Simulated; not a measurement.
```yaml
crystal:
  periodic: [true, true, true]
  atoms:
    - {symbol: C, position_ang: [-5.284186, 2.253513, 1.180224]}
    - {symbol: C, position_ang: [-4.576981, 1.537943, 0.498584]}
    - {symbol: C, position_ang: [-3.734072, 0.655594, -0.296738]}
    - {symbol: C, position_ang: [-3.536649, -0.731149, 0.338398]}
    - {symbol: C, position_ang: [-2.754468, -1.698402, -0.552549]}
    - {symbol: C, position_ang: [-1.350133, -1.238730, -0.954886]}
    - {symbol: C, position_ang: [-0.415140, -0.955506, 0.219154]}
    - {symbol: C, position_ang: [1.010737, -0.620335, -0.212110]}
    - {symbol: C, position_ang: [1.947331, -0.340371, 0.962184]}
    - {symbol: C, position_ang: [3.405148, -0.090530, 0.571505]}
    - {symbol: C, position_ang: [3.637843, 1.167369, -0.265401]}
    - {symbol: C, position_ang: [5.112740, 1.419867, -0.559265]}
    - {symbol: H, position_ang: [-5.908962, 2.893057, 1.775426]}
    - {symbol: H, position_ang: [-2.754929, 1.144026, -0.453731]}
    - {symbol: H, position_ang: [-4.177011, 0.539485, -1.304307]}
    - {symbol: H, position_ang: [-4.527818, -1.161240, 0.560243]}
    - {symbol: H, position_ang: [-3.035969, -0.608077, 1.314372]}
    - {symbol: H, position_ang: [-3.341834, -1.897581, -1.467978]}
    - {symbol: H, position_ang: [-2.677108, -2.667478, -0.026533]}
    - {symbol: H, position_ang: [-1.412295, -0.339763, -1.597060]}
    - {symbol: H, position_ang: [-0.896832, -2.019261, -1.592884]}
    - {symbol: H, position_ang: [-0.398790, -1.833715, 0.893640]}
    - {symbol: H, position_ang: [-0.810792, -0.120027, 0.826938]}
    - {symbol: H, position_ang: [1.418360, -1.457386, -0.811811]}
    - {symbol: H, position_ang: [0.983347, 0.251011, -0.892213]}
    - {symbol: H, position_ang: [1.567110, 0.529351, 1.532101]}
    - {symbol: H, position_ang: [1.904526, -1.197152, 1.659696]}
    - {symbol: H, position_ang: [3.791832, -0.969945, 0.020567]}
    - {symbol: H, position_ang: [4.016094, -0.021407, 1.490651]}
    - {symbol: H, position_ang: [3.083528, 1.092440, -1.218083]}
    - {symbol: H, position_ang: [3.208185, 2.037867, 0.265767]}
    - {symbol: H, position_ang: [5.689993, 1.541280, 0.372639]}
    - {symbol: H, position_ang: [5.557919, 0.576245, -1.112980]}
    - {symbol: H, position_ang: [5.259250, 2.328977, -1.163569]}
basis:
  gaussian: {orbitals: def2-SVPD, final_grid: {core_spheres: 5, valence_spheres: 4, degree: 11}}
total_charge: 1
magnetization: {spin_polarized: true, initial_magnetization: 1}
hamiltonian: {xc: {name: BHLYP}, dispersion: d4}
output: {forces: true}
```

```sh
$ dft run in.yaml --threads 4 --pin off --events-out ev --progress --plain --max-ram 6963MiB
```

Shortened log:

```
Error: YAML parse error: error: line 2 column 3: crystal: missing field `lattice` (a structure is typed as `lattice` and `atoms`, a molecule's as `atoms` in Å alone, or read from a run's directory, `checkpoint`)
 --> <input>:2:3
1 | crystal:
2 |   periodic: [true, true, true]
3 |   atoms:
4 |     - {symbol: C, position_ang: [-5.284186, 2.253513, 1.180224]}
```

In this input the species is marked periodic without a cell. The program refused the input.

Run time: the calculation behind this (34 atoms in its input) lasted 0.05 s of wall time on 4 threads of Intel Xeon Platinum 8488C. The host was shared with other jobs. The program was a development build.
